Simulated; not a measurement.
Harmonic frequencies (cm⁻¹) at PBE0-D4/def2-TZVP from the program: 88, 179, 327, 383, 509, 564, 660, 690, 738, 739, 889, 916, 1140, 1354, 1646, 1896, 1920, 1924, 2610, 3592, 3684.

Each molecule was computed in one conformer, which needn't be the lowest.

**Question.** Which molecule is it?
A. `[BH2][SnH2][NH2]`
B. `O[SiH]1[SiH2][SiH2]1`
C. `O=CO[SiH3]`
D. `N[BH][SnH3]`

**Answer.** D.

Wall-clock times of runs on species here: PBE0-D4/def2-TZVP vibrational analysis (4 runs), 78 s to 3.5 min each. They ran on 2 threads of Arm Neoverse V1 or Arm Neoverse V2. Shared hosts; development build.
